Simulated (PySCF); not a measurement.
Geometry (Å), X unknown:
| atom | x | y | z |
| --- | --- | --- | --- |
| F1 | 1.00 | -0.32 | -1.62 |
| X2 | 0.01 | 0.00 | -0.10 |
| F3 | 0.04 | -1.80 | 0.31 |
| F4 | 1.55 | 0.25 | 0.86 |
| F5 | -0.99 | 0.32 | 1.41 |
| F6 | -1.54 | -0.26 | -1.07 |
| F7 | -0.04 | 1.79 | -0.50 |

Total charge 0, multiplicity 1, PBE0-D3(BJ)/def2-SVP geometry.

GIAO shieldings of the other atoms, PBE0, dyall-v2z on X and pcJ-1 elsewhere, two-component X2C with screened spin–orbit coupling, gas phase (PySCF).

| atoms | spin-free (ppm) | with spin–orbit (ppm) |
| --- | --- | --- |
| F1 | -30.1 | -18.1 |
| F3 | -30.2 | -18.2 |
| F4 | -30.3 | -18.2 |
| F5 | -30.5 | -18.4 |
| F6 | -30.3 | -18.3 |
| F7 | -30.4 | -18.3 |

The difference holds spin–orbit coupling and the nuclei's own spin-dependent field terms, which count from fluorine on.

Problem. What is X, and roughly what is its own shielding with spin–orbit coupling?

Solution. X is tungsten (W); σ = 5458 ppm at X2. The compound is SMILES [F][W@OH17]([F])([F])([F])([F])[F], F$_{6}$W.

Of two timed runs behind this (PBE0/pcJ-1 W:dyall-v2z NMR shielding; inputs of 7 atoms), the shorter needed 4.7 min of wall time and the longer 18 min, on one thread of Arm Neoverse N1 or Arm Neoverse V1. The hosts were shared with other jobs.
